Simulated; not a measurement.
Basis-set extrapolation for C9H10O2 (`CCc1cccc(C(=O)O)c1`) (PBE0-D4/def2-TZVP geometry, frozen core). Multiplicity 1, RHF reference.

|  | def2-TZVPP | def2-QZVPP |
| --- | --- | --- |
| HF | -496.587852 | -496.608960 |
| MP2 correlation | -1.904761 | -2.033338 |
| CCSD(T) correlation | -2.035981 | not run |

Energies in hartree. Use E(X) = E(∞) + A·exp(−7.88·√X) for Hartree–Fock and E(X) = E(∞) + B·X^(−2.97) for correlation, with X = 3 and 4, and add CCSD(T) minus MP2 of the smaller set to the MP2 limit.

Question: What is the CCSD(T) energy at the basis-set limit?

Answer: HF limit: -496.608960 + (-0.021108) × 0.13774 = -496.61187. MP2 limit: -2.033338 + (-0.128577) × 0.74074 = -2.12858. Higher-order term: -2.035981 − (-1.904761) = -0.13122. Total: -498.87167 hartree, 650.7 kJ/mol below CCSD(T)/def2-TZVPP.

Wall times of runs on this molecule (21 atoms): PBE0-D4/def2-TZVPP single point, 10 s; CCSD(T)/def2-TZVPP single point, 51 s. They ran on one NVIDIA H100 GPU, with 4 threads of AMD EPYC 7R13. The hosts and some GPUs were shared with other jobs. The program was a development build.
